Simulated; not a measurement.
The aim was a calculation of H2O4W, charge -1, doublet, at a GFN2-xTB geometry (such geometries of metal compounds can be far from the true shape) (the multiplicity is a formal guess) (core potentials on W) (a gas-phase anion, which may not be bound at this level) with SVWN5/def2-SV(P).

Input for the program:
Input:
```yaml
crystal:
  periodic: [true, true, true]
  atoms:
    - {symbol: W, position_ang: [0.12129397, 0.00052045, 0.01790949]}
    - {symbol: O, position_ang: [1.24988859, 0.00220105, -1.27391859]}
    - {symbol: O, position_ang: [0.82836272, 0.00671635, 1.58077987]}
    - {symbol: O, position_ang: [-1.32346865, -1.06762787, -0.99928424]}
    - {symbol: H, position_ang: [-0.98939515, -1.08854339, -1.90547988]}
    - {symbol: O, position_ang: [-1.56470651, 1.05523523, 0.57283479]}
    - {symbol: H, position_ang: [-1.50696793, 1.07783194, 1.53688289]}
basis:
  gaussian:
    orbitals: def2-SV_P_.json
hamiltonian:
  xc: {name: SVWN5}
total_charge: -1
magnetization: {spin_polarized: true, initial_magnetization: 1}
```
The basis file holds def2-SV(P) in the JSON format of the Basis Set Exchange.

It wrote (shortened):

```
Error: YAML parse error: error: line 2 column 3: crystal: missing field `lattice` (a structure is typed as `lattice` and `atoms`, a molecule's as `atoms` in Å alone, or read from a run's directory, `checkpoint`)
 --> <input>:2:3
  |
1 | crystal:
2 |   periodic: [true, true, true]
  |   ^ crystal: missing field `lattice` (a structure is typed as `lattice` and `atoms`, a molecule's as `atoms` in Å alone, or read from a run's directory, `checkpoint`)
3 |   atoms:
4 |     - {symbol: W, position_ang: [0.12129397, 0.00052045, 0.01790949…
  |
```

Problem. What went wrong, and how is it mended?

Solution. periodic was left true beside a Gaussian basis. The program stops before any SCF cycle: `Error: YAML parse error: error: line 2 column 3: crystal: missing field 'lattice' (a structure is typed as 'lattice' and 'atoms', a molecule's as 'atoms' in Å alone, or read from a run's directory, 'checkpoint')`. Mend: periodic: [false, false, false].
```diff
 crystal:
-  periodic: [true, true, true]
+  periodic: [false, false, false]
   atoms:
```
The mended run converges to -366.88666 Eh.
